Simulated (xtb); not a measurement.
The xtb input:
```
$ xtb mol.xyz --gfn 2 --chrg -1 --uhf 1 --json

# file mol.xyz
14

B      1.25460000     0.28220000     0.81690000
H      1.84900000    -0.72330000     1.06550000
H      1.76290000     0.91750000    -0.05490000
H      1.03460000     0.93010000     1.79660000
C     -0.10710000    -1.14110000    -0.83750000
N     -0.21740000    -0.18940000     0.25800000
C     -1.03850000     0.95350000    -0.11320000
H     -1.08970000    -1.47870000    -1.18160000
H      0.41760000    -0.66330000    -1.66360000
H      0.47850000    -1.99910000    -0.51580000
H     -0.63880000    -0.65320000     1.05850000
H     -2.04080000     0.64840000    -0.42920000
H     -0.55050000     1.48220000    -0.93080000
H     -1.11440000     1.63410000     0.73130000
```

**Question.** What partial charges in atom order does GFN2-xTB (xtb) give?

**Answer.** B1 0.20, H2 -0.28, H3 -0.28, H4 -0.29, C5 -0.04, N6 -0.23, C7 -0.04, H8 -0.04, H9 -0.01, H10 -0.01, H11 0.06, H12 -0.04, H13 -0.01, H14 -0.01. The extra electron sits in an orbital at +6.2 eV, so it is unbound: only the small basis holds it on the molecule. Neither these charges nor the total energy describe a stable anion.

**Question.** What total energy does GFN2-xTB give?

**Answer.** -365.3712 eV
